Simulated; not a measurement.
The numbers below are computed, except where a source is named.
Effect of the nuclear size on neutral flerovium, [Rn] 5f14 6d10 7s2 7p2. Code: a radial shooting solver on a logarithmic mesh with Libxc functionals. Model: Dirac Kohn-Sham, exchange-only LDA, spin-unpolarised, spherical densities, finite nucleus; open shells fill j = l - 1/2 first; Fermi nuclear charge, rms radius 6.1 fm. The rms radius is varied about that value; shifts are against it.

rms radius (fm),total energy shift (eV),density at nucleus (e/bohr^3),1s1/2 shift (meV),2s1/2 shift (meV),5p1/2 shift (meV),6s1/2 shift (meV),6p1/2 shift (meV),7s1/2 shift (meV),7p1/2 shift (meV)
5.42,-699,4.687e+07,-246000,-53800,-216,-281,-39.6,-32.0,0.835
5.7191,-394,4.448e+07,-139000,-30300,-122,-158,-22.3,-18.0,0.469
6.1036,0,4.175e+07,0.000,0.000,0.000,0.000,0.000,0.000,0.000
6.3966,301,3.989e+07,106000,23100,93.1,120,17.1,13.7,-0.356
6.9459,865,3.681e+07,305000,66400,269,346,49.4,39.4,-1.02

Slopes of the eigenvalues against <r^2> in GHz/fm^2, as finite differences over the two radii next to the reference (eigenvalue slopes, not the field-shift constants of lines): 1s1/2 7200000, 2s1/2 1570000, 5p1/2 6320, 6s1/2 8190, 6p1/2 1160, 7s1/2 934, 7p1/2 -24.3.

Run times: 5 timed runs behind this took 0.31 to 0.32 s of wall time each (median 0.31 s), on one thread (processor not recorded).
